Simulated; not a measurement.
All-electron atom: the lawrencium ion Lr2+ in [Rn] 5f14 7s1. Method: non-relativistic Kohn-Sham, LDA (Slater exchange, Perdew-Wang correlation), spin-polarised, spherical densities, point nucleus; open shells are filled with parallel spins first (spin-orbit coupling, left out, can overturn this in heavy ions); relativity is left out, which matters for an element this heavy; computed with a radial shooting solver on a logarithmic mesh with Libxc functionals.

Radial electron density D(r) = 4 pi r^2 rho(r):

r (bohr),D(r) (e/bohr),spin D(r)
0.001477,15.99,0.000373
0.001733,20.89,0.000486
0.002034,27.05,0.000626
0.002387,34.64,0.000797
0.002801,43.82,0.00100
0.003287,54.62,0.00123
0.003857,66.94,0.00148
0.004527,80.43,0.00174
0.005312,94.44,0.00197
0.006184,107.4,0.00213
0.007257,119.4,0.00218
0.008516,128.5,0.00207
0.009994,133.5,0.00174
0.01173,134.2,0.00121
0.01376,131.3,0.000539
0.01615,127.2,-0.0000847
0.01895,125.6,-0.000382
0.02224,130.3,-0.0000403
0.0261,143.1,0.00112
0.03063,162.3,0.00292
0.03566,181.2,0.00458
0.04185,194.0,0.00526
0.04911,194.0,0.00408
0.05763,183.4,0.00148
0.06762,172.4,-0.000408
0.07936,172.4,0.000920
0.09313,184.6,0.00547
0.1093,195.2,0.00902
0.1282,187.7,0.00661
0.1505,162.4,-0.000121
0.1752,141.2,-0.00185
0.2056,139.6,0.00678
0.2413,150.3,0.0165
0.2831,144.8,0.0125
0.3323,112.1,0.00110
0.3899,73.61,0.00560
0.4576,55.25,0.0264
0.537,56.86,0.0307
0.6302,59.10,0.00590
0.7395,50.76,-0.00676
0.8678,36.63,0.0297
1.01,25.32,0.0823
1.186,17.84,0.0930
1.391,12.88,0.0420
1.633,8.652,-0.00559
1.916,5.047,0.0335
2.248,2.548,0.172
2.639,1.227,0.334
3.096,0.6752,0.416
3.634,0.4301,0.374
4.264,0.2560,0.247
4.964,0.1252,0.124
5.825,0.04292,0.0428
6.836,0.01007,0.0101
8.022,0.001545,0.00154
9.414,0.0001467,0.000147

D(r) has 5 maxima, at r = 0.0111, 0.0453, 0.112, 0.253, 0.605 bohr, and minima at 0.0185, 0.0733, 0.191, 0.480 bohr, inside which lie 1.89, 11.38, 31.49, 61.99 electrons.

The run behind this took 0.39 s on one thread (processor not recorded).
